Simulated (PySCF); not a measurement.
## Ionisation energy of Fr(69+) by level of theory

Fr(69+) [Ar] → Fr(70+) [Ne] 3s2 3p5 [3p1/2^2 3p3/2^3, M_J = 3/2], as a difference of total energies. Computed with PySCF 2.14 in an even-tempered Gaussian basis (17 s from 25 bohr⁻², ratio 2.4; 15 p from 32 bohr⁻², ratio 2.4; 4 d from 110 bohr⁻², ratio 2.6; 4 f from 170 bohr⁻², ratio 2.6), with the two-component X2C-1e Hamiltonian. Correlated levels: 1s2 frozen; the 50 highest virtual spinors dropped. "Screened" scales the spin-orbit matrix elements by Boettger's factors to mimic the two-electron term; Breit and QED terms are absent.

| method | ionisation energy (eV) |
| --- | --- |
| GHF (spin-free) | 8716.0 |
| GMP2 (spin-free) | 8717.2 |
| GHF (screened spin-orbit) | 8501.8 |
| GMP2 (screened spin-orbit) | 8503.1 |

Breit and QED terms and the two-electron picture change are absent.

The spin-free rows lack the spin-orbit shift.

For comparison: 8500 ± 50 eV (theoretical estimate listed by NIST; NIST Atomic Spectra Database, ionization energies).
